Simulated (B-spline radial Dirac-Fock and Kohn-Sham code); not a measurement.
Model: multi-electron Dirac-Fock with separately optimised hole states, Breit and Lamb-shift corrections added in first order. Program: a B-spline atomic structure program. Free neutral atoms.

Question: Order these X-ray lines by photon energy, lowest first.
A. Np Mα2
B. Sn Lβ7
C. Pr Lα1
D. Ti Kβ3
E. Fr Mγ
F. At Mγ

Answer: F (2912.2 eV), E (3091.5 eV), A (3251.4 eV), B (3924.7 eV), D (4930.7 eV), C (5033.6 eV).

Values without a named source are computed, but for edge energies of neutral atoms, which are taken from tables.
